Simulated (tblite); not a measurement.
Parent: `[CH:1]#[C:2][CH2:3][PH:4][CH3:5]` with C2–C3–P4–C5 -54°, C4H7P.

Structures optimised with GFN2-xTB, isolated species. One conformer each, not checked by frequencies here.

```
coordinate of the parent    value
                   C1≡C2  1.198 Å
                   C2–C3  1.440 Å
                   C3–P4  1.877 Å
                   P4–C5  1.851 Å
                C1–C2–C3   177.1°
                C2–C3–P4   112.9°
                C3–P4–C5    98.7°
```

Task: In one relative the bonds that all share with the parent change as follows (parent's numbers): C1–C2 -0.001, C2–C3 +0.013, C3–P4 -0.055, P4–C5 -0.050 Å. Which is it?
A. `[CH:1]#[C:2][CH2:3][P@@H:4]([CH3:5])=[S:6]` with C2–C3–P4–C5 55°
B. `[CH:1]#[C:2][CH2:3][P@@H+:4]([CH3:5])[CH2:6][CH3:7]` (charge +1) with C2–C3–P4–C5 -62°, C3–P4–C6–C7 -179°

Result: B. The changes in all of them (Å):

```
          SMILES   C1–C2   C2–C3   C3–P4   P4–C5
 C#CC[P@@H](C)=S  -0.001   0.000  -0.027  -0.022
C#CC[P@@H+](C)CC  -0.001  +0.013  -0.055  -0.050
```

Atoms are paired thus: C#CC[P@@H](C)=S: C1 = C1, C2 = C2, C3 = C3, P4 = P4, C5 = C5; C#CC[P@@H+](C)CC: C1 = C1, C2 = C2, C3 = C3, P4 = P4, C5 = C5.

All values are computed, not measured.

Run times: 3 timed runs behind this (GFN2-xTB geometry optimisation; inputs of 12 to 19 atoms) took 0.41 to 1.9 s of wall time each, on one thread of Arm Neoverse V1 or Intel Xeon at 2.5 GHz. The hosts were shared with other jobs.
